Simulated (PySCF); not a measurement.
Calculated molecular-ion clusters (M+•, centroid m/z and relative intensity) of several compounds:

1. 138.0143 (100.0), 139.0154 (8.5), 140.0126 (4.2)
2. 110.0526 (100.0), 111.0560 (7.7)
3. 143.9905 (100.0), 144.9915 (10.2), 145.9876 (35.7), 146.9887 (3.4), 147.9850 (1.2)

Lines and terms under 0.3 % are left out. Candidates, as SMILES:
A. `CO[Si](C=O)(F)OC`
B. `FC1=C[C@@H]2C=C[C@H]1C2`
C. `[SiH3]c1cnc(Cl)cn1`

Problem. Match clusters and compounds, and give each formula.

Solution. 
1 = A, C3H7FO3Si, monoisotopic mass of the neutral 138.0148 u; relative to that species, one 29Si gives 5.1 % at +1, one 13C gives 3.2 % at +1, one 30Si gives 3.3 % at +2 and one 18O gives 0.6 % at +2.
2 = B, C7H7F, monoisotopic mass of the neutral 110.0532 u; relative to that species, one 13C gives 7.6 % at +1.
3 = C, C4H5ClN2Si, monoisotopic mass of the neutral 143.9911 u; relative to that species, one 29Si gives 5.1 % at +1, one 13C gives 4.3 % at +1, one 15N gives 0.7 % at +1, one 37Cl gives 32.0 % at +2 and one 30Si gives 3.3 % at +2.

Problem. Weight all lines of cluster 1 by their intensities. What mean results?

Solution. 138.169 u over all lines, faint ones too (the ion lacks one electron, 0.0005 u); standard atomic weights give 138.169 g/mol for C3H7FO3Si.

Problem. Give the exact less the nominal mass of each, in mDa.

Solution. C3H7FO3Si +14.8, C7H7F +53.2, C4H5ClN2Si -8.9 (neutral, monoisotopic).

Abundances used (%; other tables differ somewhat): 12C 98.93, 13C 1.07; 16O 99.757, 17O 0.038, 18O 0.205; 28Si 92.2297, 29Si 4.6832, 30Si 3.0872; 1H 99.9885, 2H 0.0115; 14N 99.632, 15N 0.368; 35Cl 75.78, 37Cl 24.22.

Timing: 3 timed runs behind this (inputs of 13 to 15 atoms) took 32 to 64 s of wall time each, on one thread of various Arm Neoverse and Intel Xeon processors. The hosts were shared with other jobs, which can slow a run.
